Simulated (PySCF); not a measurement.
# Correlation energy of At (astatine, neutral)

[Xe] 4f14 5d10 6s1 6p6, 2S determinant (an excited configuration). Computed with PySCF 2.14 in x2c-TZVPPall with one added diffuse shell each of s, p, d, f type (12s8p7d4f, 99 functions), with scalar relativity by spin-free X2C-1e. Frozen: [Xe] 4f14 5d10; 7 electrons correlated.

```csv
level,correlation energy (mhartree)
CCSD,-234.04
(T),-373.70
CCSD(T),-607.74
```

Diagnostics: T1 = 0.12, D1 = 0.4265, largest double amplitude 1.580.

T1 exceeds 0.03, a sign that the reference determinant is poor. A double-excitation amplitude exceeds 0.15, a sign of near-degeneracy.

Cost of the coupled-cluster step: roughly 5 core-seconds, for 7 correlated electrons.

Iterations:

```
CC2 = 0
CCSD nocc = (np.int64(4), np.int64(3)), nmo = (60, 60)
frozen orbitals [[0, 1, 2, 3, 4, 5, 6, 7, 8, 9, 10, 11, 12, 13, 14, 15, 16, 17, 18, 19, 20, 21, 22, 23, 24, 25, 26, 27, 28, 29, 30, 31, 32, 33, 34, 35, 36, 37, 38], [0, 1, 2, 3, 4, 5, 6, 7, 8, 9, 10, 11, 12, 13, 14, 15, 16, 17, 18, 19, 20, 21, 22, 23, 24, 25, 26, 27, 28, 29, 30, 31, 32, 33, 34, 35, 36, 37, 38]]
max_cycle = 100
direct = 0
conv_tol = 1e-08
conv_tol_normt = 1e-06
diis_space = 8
diis_start_cycle = 0
Init t2, MP2 energy = -0.160380876563061
Init E_corr(UCCSD) = -0.160380876612701
cycle = 1  E_corr(UCCSD) = -0.192704431103893  dE = -0.0323235545  norm(t1,t2) = 0.24102
cycle = 2  E_corr(UCCSD) = -0.215104331289848  dE = -0.0223999002  norm(t1,t2) = 0.237959
cycle = 3  E_corr(UCCSD) = -0.250943373450082  dE = -0.0358390422  norm(t1,t2) = 0.229328
cycle = 4  E_corr(UCCSD) = -0.244395682594431  dE = 0.00654769086  norm(t1,t2) = 0.170681
cycle = 5  E_corr(UCCSD) = -0.226387361522785  dE = 0.0180083211  norm(t1,t2) = 0.212747
cycle = 6  E_corr(UCCSD) = -0.202405001276998  dE = 0.0239823602  norm(t1,t2) = 0.242864
cycle = 7  E_corr(UCCSD) = -0.244234660459613  dE = -0.0418296592  norm(t1,t2) = 0.224096
cycle = 8  E_corr(UCCSD) = -0.237717257038956  dE = 0.00651740342  norm(t1,t2) = 0.189888
cycle = 9  E_corr(UCCSD) = -0.233878225432621  dE = 0.00383903161  norm(t1,t2) = 0.175305
cycle = 10  E_corr(UCCSD) = -0.242262687124716  dE = -0.00838446169  norm(t1,t2) = 0.10216
cycle = 11  E_corr(UCCSD) = -0.203768218183972  dE = 0.0384944689  norm(t1,t2) = 0.0872915
cycle = 12  E_corr(UCCSD) = -0.220564734527272  dE = -0.0167965163  norm(t1,t2) = 0.378287
cycle = 13  E_corr(UCCSD) = -0.231127270484517  dE = -0.010562536  norm(t1,t2) = 0.141868
cycle = 14  E_corr(UCCSD) = -0.232681298712187  dE = -0.00155402823  norm(t1,t2) = 0.0346795
cycle = 15  E_corr(UCCSD) = -0.232975654201767  dE = -0.00029435549  norm(t1,t2) = 0.0261511
cycle = 16  E_corr(UCCSD) = -0.233931973164584  dE = -0.000956318963  norm(t1,t2) = 0.0132279
cycle = 17  E_corr(UCCSD) = -0.23399203429185  dE = -6.00611273e-05  norm(t1,t2) = 0.00284227
cycle = 18  E_corr(UCCSD) = -0.234037393699368  dE = -4.53594075e-05  norm(t1,t2) = 0.000822576
cycle = 19  E_corr(UCCSD) = -0.234041377020252  dE = -3.98332088e-06  norm(t1,t2) = 0.000172909
cycle = 20  E_corr(UCCSD) = -0.234036391796176  dE = 4.98522408e-06  norm(t1,t2) = 7.2461e-05
cycle = 21  E_corr(UCCSD) = -0.23403618338259  dE = 2.08413586e-07  norm(t1,t2) = 2.34016e-06
cycle = 22  E_corr(UCCSD) = -0.234036216517262  dE = -3.31346713e-08  norm(t1,t2) = 5.80841e-07
cycle = 23  E_corr(UCCSD) = -0.234036215716484  dE = 8.0077775e-10  norm(t1,t2) = 5.88134e-07
UCCSD converged
E(UCCSD) = -22866.84781969742  E_corr = -0.2340362157164838
UCCSD(T) correction = -0.37369688525292
```
